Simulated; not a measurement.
Reactions of CH$_{7}$AlOSi$_{2}$, SMILES `[SiH3][AlH][SiH]1CO1`.

Calculated with an electronic-structure code (gas phase, PBE0-D4/def2-TZVP geometries, no zero-point term in ΔE). CCSD(T)/CBS is the MP2 limit (def2-TZVPP, def2-QZVPP) plus CCSD(T) − MP2 in def2-TZVPP, frozen cores. This one scheme is used for every species. DFT in def2-TZVPP. Elements past krypton have def2 core potentials. For Br, Ge, Te outer-core shells are correlated without core-valence functions, which leaves a few kJ/mol of doubt a bond. Scalar relativity is left out up to krypton. One conformer a species, not always the lowest.

```csv
reaction,CCSD(T)/CBS(def2) (eV)
`[SiH3][AlH][SiH]1CO1` + `[OH][AlH][Cl]` → `[Cl][AlH][SiH]1CO1` + `[OH][AlH][SiH3]`,0.08
`[SiH3][AlH][SiH]1CO1` → `[CH2]1[AlH][O][SiH2][SiH2]1`,-4.05
`[SiH3][AlH][SiH]1CO1` + digermane → `[SiH3][AlH][GeH3]` + `[GeH3][SiH]1CO1`,-0.05
`[SiH3][AlH][SiH]1CO1` → `O=C[SiH2][SiH2][AlH2]`,?
`[SiH3][AlH][SiH]1CO1` + HBr → `Br[SiH]1CO1` + `[AlH2][SiH3]`,?
`[SiH3][AlH][SiH]1CO1` + `CCCCl` → `[SiH3][AlH][CH2]CCl` + `C[SiH]1CO1`,-0.31
`[SiH3][AlH][SiH]1CO1` + H₂Te → `[TeH][SiH]1CO1` + `[AlH2][SiH3]`,-0.56
`[SiH3][AlH][SiH]1CO1` → `[AlH2][CH]1O[SiH2][SiH2]1`,-0.47
`[SiH3][AlH][SiH]1CO1` → `[OH][Al]1[CH2][SiH2][SiH2]1`,-2.76
`[SiH3][AlH][SiH]1CO1` + `[Cl][Zn][Cl]` → `[SiH3][Zn][Cl]` + `[Cl][AlH][SiH]1CO1`,?
```

Q: Fill in the missing values. (Estimate.)

A: the program gave: `[SiH3][AlH][SiH]1CO1` → `O=C[SiH2][SiH2][AlH2]`: +0.32 eV; `[SiH3][AlH][SiH]1CO1` + HBr → `Br[SiH]1CO1` + `[AlH2][SiH3]`: -0.88 eV; `[SiH3][AlH][SiH]1CO1` + `[Cl][Zn][Cl]` → `[SiH3][Zn][Cl]` + `[Cl][AlH][SiH]1CO1`: -0.69 eV.

Largest T1 diagnostic: 0.016, for `[SiH3][AlH][SiH]1CO1`.

Wall times of runs on species here (2 to 13 atoms): PBE0-D4/def2-TZVPP single point (21 runs), 0.25 to 13 s each; PBE0-D4/def2-TZVP relaxation (21 runs), 1.4 s to 2.9 min each; MP2/def2-QZVPP single point (14 runs), 13 to 69 s each; PBE0-D4/def2-TZVP vibrational analysis (15 runs), 1.5 s to 7.1 min each. They ran on 2 to 4 threads of various AMD EPYC, Arm Neoverse and Intel Xeon processors (where recorded). Some hosts were shared, so the times are rough. The program was a development build.
